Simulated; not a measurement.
Several starts with the same atoms were relaxed. [NbOF4]−. Multiplicity 1 throughout.

Method: PBE0-D3(BJ)/def2-TZVPD with def2 ECPs, restricted.

```json
[
 {"": "A", "start": "pentagonal planar", "first stationary point": "saddle of order 2 (C2v; distorted pentagonal planar; against the end: F–Nb 1.99/2.02 against 1.93 Å; sorted bond angles differing by up to 52°)", "final structure": "same bonds, square pyramidal, O at the apex", "point group": "C4v", "ΔE (kcal/mol)": "0.0"},
 {"": "B", "start": "square pyramidal, F at the apex, trans F/F, F/O", "first stationary point": "minimum", "final structure": "same bonds, square pyramidal, O at the apex", "point group": "C4v", "ΔE (kcal/mol)": "0.0"},
 {"": "C", "start": "trigonal bipyramidal, trans F/O", "first stationary point": "minimum", "final structure": "same bonds, trigonal bipyramidal, trans F/O; against D: F–Nb 1.90/2.03 against 1.93 Å; sorted bond angles differing by up to 74°", "point group": "C3v", "ΔE (kcal/mol)": "18.2"},
 {"": "D", "start": "square pyramidal, O at the apex, trans F/F, F/F", "first stationary point": "minimum", "final structure": "same bonds, square pyramidal, O at the apex", "point group": "C4v", "ΔE (kcal/mol)": "0.0"},
 {"": "E", "start": "trigonal bipyramidal, trans F/F", "first stationary point": "minimum", "final structure": "same bonds, square pyramidal, O at the apex", "point group": "C4v", "ΔE (kcal/mol)": "0.0"},
 {"": "F", "start": "pentagonal planar", "first stationary point": "saddle of order 2 (C2v; distorted pentagonal planar; against the end: F–Nb 1.99/2.02 against 1.93 Å; sorted bond angles differing by up to 52°)", "final structure": "same bonds, square pyramidal, O at the apex", "point group": "C4v", "ΔE (kcal/mol)": "0.0"}
]
```

A symmetric start tends to keep its symmetry and may stop on a saddle point; such points were followed down their imaginary modes. ΔE is the electronic energy of the final structure above the lowest one found. Bonds are judged by distance (1.2 times the sum of covalent radii, 1.32 for bridging hydrogen, 1.5 where pieces are held stiffly; atoms across a flat four-ring of two O, N, S or halogen bridges, and doubly bridged s-block atoms, are not joined). An optimiser finds the nearest stationary point, so a lower structure may exist.
